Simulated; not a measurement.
Values are calculated unless marked as measured or tabulated.
Exchange energies: the exact (Fock) value of the Kohn-Sham orbitals and density-functional approximations, in hartree. Species: Ga2+ [Ar] 3d10 4s1; Cs4+ [Kr] 4d10 5s2 5p3; Cr20+ [He] 2s2. Code: a radial shooting solver on a logarithmic mesh with Libxc functionals. Model: non-relativistic Kohn-Sham, r2SCAN, spin-polarised, spherical densities, point nucleus; meta-GGA in the generalised Kohn-Sham scheme. Every spin shell is full or empty, so the densities are truly spherical. Functionals are evaluated on that one density, not self-consistently.

functional      Ga2+      Cs4+     Cr20+
exact       -73.0498  -182.930  -19.0626
LDA          -68.862   -174.30   -16.689
B88          -73.238   -182.94   -19.042
revPBE       -73.042   -182.37   -19.109
PW86         -73.284   -182.48   -19.204
OPTX         -73.735   -185.33   -19.060
SOGGA        -71.221   -178.85   -18.059
B86b         -73.247   -182.87   -19.051
G96          -73.411   -183.55   -19.053
APBE         -73.529   -183.43   -19.182
TPSS         -73.162   -182.32   -19.170
SCAN         -73.317   -183.18   -18.977
r2SCAN       -73.140   -182.69   -18.959
Tao-Mo       -72.736   -181.40   -19.198
MVS          -73.159   -183.05   -18.915

Cost: 3 timed runs behind this needed 0.12 to 0.3 s of wall time each, on one thread (processor not recorded).
